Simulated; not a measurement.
A set of 12 reactions (ligand exchange), with CCSD(T)/CBS values in kJ/mol:

```tsv
reaction	ΔE
`C[BH][GeH2][Cl]` + `O=CO` → `CBOC=O` + `[Cl][GeH3]`	-109.6
`[BH2][AlH][CH2]OC` + `BO` → `B[O][AlH][BH2]` + `COC`	-166.3
`B[Se][SiH2]Cl` + `CN[SiH3]` → `BN(C)[SiH3]` + `Cl[SiH2][SeH]`	-55.7
`F[SiH]1CS1` + H₂Se → `[SeH][SiH]1CS1` + H–F	60.3
`C[SiH](F)S[SiH](O)O` + CH₃NH₂ → `CN[SiH](C)F` + `O[SiH](O)S`	10.8
`N#[C][GeH]([F])[F]` + CH₃NH₂ → `C[NH][GeH]([F])[F]` + `C#N`	-27.7
`C/C(F)=[CH]/[GeH3]` + `O[AsH2]` → `O[AsH][GeH3]` + `C=C(C)F`	-38.4
`C[CH2][Al]([NH2])[OH]` + H–F → `C[CH2][Al]([NH2])[F]` + H₂O	-55.6
`C=C(I)[CH2][AlH2]` + `C[SiH](N)Cl` → `C[SiH](Cl)[NH][AlH2]` + `C=C(C)I`	-93.9
`[CH3][Ge][O][SiH3]` + `[CH3][AlH][TeH]` → `[CH3][AlH][Te][SiH3]` + `[CH3][Ge][OH]`	33.5
`C=C[SiH](F)F` + HBr → `C=C[SiH](F)Br` + H–F	48.2
`C[SiH](N)[SeH]` + NH₃ → `C[SiH](N)N` + H₂Se	10.7
```

Program: an electronic-structure code. Geometries: PBE0-D4/def2-TZVP. ΔE: electronic, gas phase. CBS: MP2 limit from def2 TZ/QZ plus the TZ coupled-cluster correction, frozen cores. This one scheme is used for every species. Functionals use def2-TZVPP. B3LYP here is the variant with VWN-RPA as its local correlation; programs differ in this. def2 core potentials past Kr. For As, Br, Ge, I, Se, Te outer-core shells are correlated without core-valence functions, which leaves a few kJ/mol of doubt a bond. Scalar relativity is left out up to krypton. One conformer a species, not always the lowest. Close contacts that the SMILES don't draw, and that count in the energies: Al···I 2.94 Å in `C=C(I)[CH2][AlH2]`.

Give the mean, mean absolute and largest difference (level minus CCSD(T)/CBS, kJ/mol) for: PBE-D4, r2SCAN-D4, B3LYP-D4, ωB97M-V, B2PLYP, r2SCAN, PBE0, B3LYP, HF/def2-TZVPP, SCS-MP2/def2-TZVPP, CCSD/def2-TZVPP, CCSD(T)/def2-TZVPP, SCS-MP2/def2-QZVPP, MP2/CBS(def2). (An estimate is asked.)

The calculation gave: 
| level | mean | mean absolute | largest |
| --- | --- | --- | --- |
| PBE-D4 | 4.6 | 10.8 | 40.1 |
| r2SCAN-D4 | 3.4 | 5.0 | 18.2 |
| B3LYP-D4 | 0.4 | 3.9 | 8.6 |
| ωB97M-V | 1.1 | 3.6 | 10.3 |
| B2PLYP | -0.1 | 6.3 | 12.8 |
| r2SCAN | 3.3 | 5.1 | 16.8 |
| PBE0 | 2.2 | 5.3 | 16.5 |
| B3LYP | 0.1 | 8.2 | 18.7 |
| HF/def2-TZVPP | -4.8 | 18.7 | -57.4 |
| SCS-MP2/def2-TZVPP | -0.6 | 6.0 | -14.9 |
| CCSD/def2-TZVPP | -0.2 | 6.2 | -10.2 |
| CCSD(T)/def2-TZVPP | 0.9 | 3.5 | 6.6 |
| SCS-MP2/def2-QZVPP | -1.1 | 4.7 | -15.5 |
| MP2/CBS(def2) | -1.0 | 3.6 | -8.1 |

The largest T1 diagnostic in the set is 0.016, for `O=CO` (customary mark 0.02).

CCSD(T)/CBS is a level of theory with its own doubt, and the functionals carry their triple-zeta basis error, so these figures describe this set and don't rank the functionals.

Wall-clock times of runs on species here (2 to 14 atoms): PBE-D4/def2-TZVPP single point (44 runs), 0.2 to 10 s each on 2 to 4 threads, plus one NVIDIA H100 GPU for one of the runs; r2SCAN-D4/def2-TZVPP single point (44 runs), 0.45 to 11 s each on 2 to 4 threads, plus one NVIDIA H100 GPU for one of the runs; MP2/def2-QZVPP single point (34 runs), 4.9 to 46 s each on 2 to 4 threads, plus one NVIDIA H100 GPU for 3 of the runs; PBE0-D4/def2-TZVP vibrational analysis (35 runs), 0.8 s to 7.9 min each on 2 to 4 threads, plus one NVIDIA H100 GPU for 2 of the runs. They ran on various AMD EPYC, Arm Neoverse and Intel Xeon processors (where recorded). Some hosts and some GPUs were shared, so the times are rough. The program was a development build.
